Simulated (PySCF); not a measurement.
Ligand series Ni2+ H2O-NH3. Isolated molecules, 0 K electronic values unless said otherwise. One relaxed conformer stands for each flexible species; it need not be the lowest. Multiplicities are imposed; where one is given, others were not computed.

The spin population on the central atom (Mulliken) from two functionals at the same geometries (PBE-D3(BJ)/def2-SVP), both in PySCF: PBE-D3(BJ)/def2-TZVP and TPSSh-D3(BJ)/def2-TZVP. 

```csv
species,PBE-D3(BJ)/def2-TZVP,TPSSh-D3(BJ)/def2-TZVP
"2 of 6 H2O replaced by NH3, multiplicity 3 ([Ni(H2O)4(NH3)2]2+ (triplet))",1.62,1.71
"4 of 6 H2O replaced by NH3, multiplicity 3 ([Ni(H2O)2(NH3)4]2+ (triplet))",1.58,1.67
"5 of 6 H2O replaced by NH3, multiplicity 3 ([Ni(H2O)(NH3)5]2+ (triplet))",1.54,1.65
```

Over these rows, drawn at random from the members with no instability flagged (it was tested for open shells, ions and some series alone), PBE minus TPSSh-D3(BJ): mean -0.09, from -0.10 to -0.09.
